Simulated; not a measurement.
All-electron atom: Sb I in [Kr] 4d9.75 5s2 5p3 6p0.25 (fractional occupations, a model configuration).

Method: scalar-relativistic Kohn-Sham, BLYP, spin-unpolarised, spherical densities, point nucleus; computed with a radial shooting solver on a logarithmic mesh with Libxc functionals.

Energy parts (hartree):
total: -6481.77648
kinetic: 6779.68893
electron-nucleus: -15670.35857
Hartree: 2579.48087
exchange-correlation: -170.58771

Orbitals (lengths in bohr, moments of r in powers of bohr; <r^-3> diverges for s and p1/2; r(max) is where P^2 peaks):
orbital,occ.,eigenvalue (hartree),<r^-3>,<r>,<1/r>,r(max)
1s,2,-1114.011,-,0.02842,54.33,0.01835
2s,2,-169.6271,-,0.1226,12.41,0.1037
2p,6,-152.3061,5039,0.1071,11.92,0.08304
3s,2,-33.34305,-,0.3306,4.422,0.2999
3p,6,-27.69837,943.0,0.3288,4.208,0.2934
3d,10,-19.08237,129.9,0.3054,3.977,0.2442
4s,2,-5.57616,-,0.7897,1.762,0.7221
4p,6,-3.84477,175.8,0.8507,1.605,0.7614
4d,9.75,-1.32961,17.19,1.024,1.301,0.8445
5s,2,-0.53213,-,2.181,0.5947,1.869
5p,3,-0.22382,13.68,2.812,0.4579,2.278
6s,0,-0.04078,-,7.792,0.1635,6.115
6p,0.25,-0.01552,0.3865,13.28,0.09292,11.26

The highest occupied level is 6p at -0.422 eV. The configuration is held as typed, so some empty levels lie below it. The density falls to 0.001 e/bohr^3 at r = 4.61 bohr. Summed over all electrons, <r^2> = 109.9 bohr^2, which gives a Langevin (diamagnetic) susceptibility term of -87 x 10^-6 cm^3/mol.

Run on one thread of a shared host, so times are rough (AMD EPYC 7R43 64-Core Processor): 0.15 s of CPU time, 0.15 s wall, 14 iterations on 2728 mesh points.
